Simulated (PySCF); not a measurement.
## Polarisability and C₆ of At²⁺ (astatine, charge +2)

[Xe] 4f14 5d10 6s2 6p3, high-spin 4S determinant. Calculation: PySCF 2.14, in aug-cc-pVQZ-PP with one added diffuse shell each of s, p, d, f, g type with ECP60MDF (8s8p6d4f3g, 117 functions); scalar relativity through the core potential. Coupled (time-dependent) response in atomic units; α is the mean over directions.

| method | mean α (bohr³) | C₆ (like pair) | S(−4) |
| --- | --- | --- | --- |
| PBE0 | 15.81 | 128.3 | 43.50 |

S(−4) is the Cauchy moment in α(ω) = α(0) + S(−4) ω² + …

α(iu) at PBE0:

```csv
u (hartree),α(iu) (bohr³)
0,15.81
0.0500,15.70
0.100,15.38
0.200,14.27
0.300,12.78
0.500,9.759
0.750,6.953
1.00,5.166
1.50,3.237
2.00,2.269
3.00,1.324
5.00,0.6112
```

A single London oscillator, α(iu) = α/(1 + u²/ω²), gives C₆ = (3/4) ω α². Matching the computed C₆ needs ω = 4 × 128.3 / (3 × 15.81²) = 0.684 hartree.

For an ion, C₆ is the dispersion term alone; charge-induced terms of lower order in 1/R come first.

Energies and moments cover only the electrons outside the core potential. Spin-orbit coupling, which splits the p, d and f shells strongly at this Z, is absent. Spin-orbit coupling is strong in this species (close to jj coupling), so the high-spin LS determinant is a model state, not a physical level.
